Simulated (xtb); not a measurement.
Input for xtb:
```
$ xtb mol.xyz --gfn 0 --chrg 1 --json

# file mol.xyz
3

P      0.00298876    -0.00086836     0.11361593
H     -0.02221062     1.04462925    -0.84419066
H     -0.02262082    -1.03160389    -0.86004835
```

What is the computed total energy (GFN0-xTB run with xtb 6.7.1)?

-1.6633 Eh

Estimate the HOMO-LUMO gap that GFN0-xTB returns for this input.

2.38 eV
